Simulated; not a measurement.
Reactions of `C[N](C)[SbH2]`.

Program: an electronic-structure code. Geometries: PBE0-D4/def2-TZVP. ΔE: electronic, gas phase. CCSD(T)/CBS is the MP2 limit (def2-TZVPP, def2-QZVPP) plus CCSD(T) − MP2 in def2-TZVPP, frozen cores. This one scheme is used for every species. Double bonds are as drawn, so ΔE can hold a change between cis and trans. Open shells (•) are unrestricted, without spin–orbit coupling. Elements past krypton have def2 core potentials. For I, Sb, Sn outer-core shells are correlated without core-valence functions, which leaves a few kJ/mol of doubt a bond. One conformer a species, not always the lowest.

| reaction | CCSD(T)/CBS(def2) (eV) |
| --- | --- |
| `C[N](C)[SbH2]` → `[SbH3]` + `C=NC` | ? |
| `C[N](C)[SbH2]` + `N[SiH](O)F` → `N[SiH](F)[O][SbH2]` + `CNC` | ? |
| `C[N](C)[SbH2]` → `[CH3][SbH][CH2]N` | -0.55 |
| `C[N](C)[SbH2]` + `C/C(O)=N\[SiH3]` → `C/C(O)=[N]\[SbH2]` + `CN(C)[SiH3]` | -0.09 |
| `C[N](C)[SbH2]` + HI → `[SbH2][I]` + `CNC` | -1.24 |
| `C[N](C)[SbH2]` + H₂ → `[SbH3]` + `CNC` | -0.47 |
| `C[N](C)[SbH2]` + `C=C=N` → `C=C=[N][SbH2]` + `CNC` | ? |
| `C[N](C)[SbH2]` → `C[N]C`• + `[SbH2]`• | 2.33 |
| `C[N](C)[SbH2]` → `C[CH](N)[SbH2]` | -0.36 |
| `C[N](C)[SbH2]` + `[OH][SnH2][SiH2]Cl` → `Cl[SiH2][SbH2]` + `C[N](C)[SnH2][OH]` | -0.49 |

(1) Fill in the missing values. (An estimate is asked.)

Largest T1 diagnostic: 0.015, for `C=C=[N][SbH2]`.

Answers

(1) The calculation gave: `C[N](C)[SbH2]` → `[SbH3]` + `C=NC`: +0.87 eV; `C[N](C)[SbH2]` + `N[SiH](O)F` → `N[SiH](F)[O][SbH2]` + `CNC`: -0.40 eV; `C[N](C)[SbH2]` + `C=C=N` → `C=C=[N][SbH2]` + `CNC`: -0.35 eV.

Wall-clock times of runs on species here (2 to 14 atoms): PBE0-D4/def2-TZVPP single point (21 runs), 0.05 to 3.9 s each on 2 to 4 threads, plus one NVIDIA H100 GPU for one of the runs; PBE0-D4/def2-TZVP vibrational analysis (16 runs), 0.15 s to 7.9 min each on 2 to 4 threads. They ran on various AMD EPYC, Arm Neoverse and Intel Xeon processors (where recorded). Some hosts and some GPUs were shared, and the program was a development build.
